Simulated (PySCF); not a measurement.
Gas-phase equilibrium of 1 mol NF3, 0.35 mol H2O at 2000 K and 1.00 bar, among 26 species (NH, O2, F2, N2, O, NO, F, HO2, HOF, H2O, H, FO, H2O2, O3, HF, H2, N2H2, NH2OH, N, N2O, NH3, F2O, NO2, NF3, NH2, OH). Only gases are allowed; each row takes one source of thermochemistry for all species, and Cantera finds the minimum.

Method: PySCF energies plus ideal-gas RRHO corrections (1 bar). Table values come from the NASA 1993 polynomials. After a fit of one offset per element over all species, the range-separated, M06-2X, PBE0/def2-QZVP and CCSD(T)/def2-TZVPP enthalpies, where run, lie to one side of the table for NF3 (-20 kJ/mol): a fault of the table's entry, another state or a shared error of the levels is possible; this was not checked at source. † marks an energy on the PBE0/def2-TZVP geometry and frequencies; other levels use their own. MP2 and CCSD(T) freeze the core. 6-31G* has spherical d functions here. Open shells (unrestricted) among the columns below: O2 (multiplicity 3), O (multiplicity 3, electronic degeneracy 9), F (multiplicity 2, electronic degeneracy 6); the rest are closed-shell singlets. Spin-orbit splitting is ignored; it lowers the true energy and changes the entropy of O, F. MP2 isn't extrapolated to the basis-set limit. CCSD(T) isn't extrapolated to the basis-set limit. The harmonic model lacks anharmonicity and excited electronic states, which grow with temperature; levels with a mode under 35 cm⁻¹ are left out.

Molecules larger than those listed are left out. Also missing: (HF)n, which can matter at low temperature or high pressure. Table species left out: FO2, HNO, HNO2, HNO3, H2F2, H3F3, H4F4, NF, NF2, NO3, N2H4.

With table thermochemistry: F 0.62, F2 0.0018, HF 0.19, N2 0.14, O 0.00014, O2 0.047, NF3 6.0e-9.

### Question
How far does the composition move with the other sources (BLYP/def2-TZVP†, CCSD(T)/def2-SVP†, HF/6-31G*, MP2/def2-TZVPP†, PBE0/def2-SVP†, LDA/def2-TZVP†)?

### Answer
```csv
thermochemistry,x F,x F2,x HF,x N2,x O,x O2,x NF3
table,0.62,0.0018,0.19,0.14,0.00014,0.047,6.0e-9
BLYP/def2-TZVP†,0.61,0.012,0.19,0.14,2.6e-5,0.047,1.8e-7
CCSD(T)/def2-SVP†,0.63,8.5e-5,0.19,0.14,0.00073,0.046,1.6e-11
HF/6-31G*,0.60,1.2e-11,0.18,0.13,0.091,1.8e-6,<1e-12
MP2/def2-TZVPP†,0.62,0.0016,0.19,0.14,8.8e-5,0.047,6.7e-9
PBE0/def2-SVP†,0.62,0.00064,0.19,0.14,6.9e-5,0.047,2.6e-8
LDA/def2-TZVP†,0.077,0.37,0.27,0.18,2.0e-7,0.067,0.027
```
The most sensitive of these is F2: it spans a factor of 10^10.5 over these rows; at this temperature one factor of ten is RT ln 10 = 38 kJ/mol.
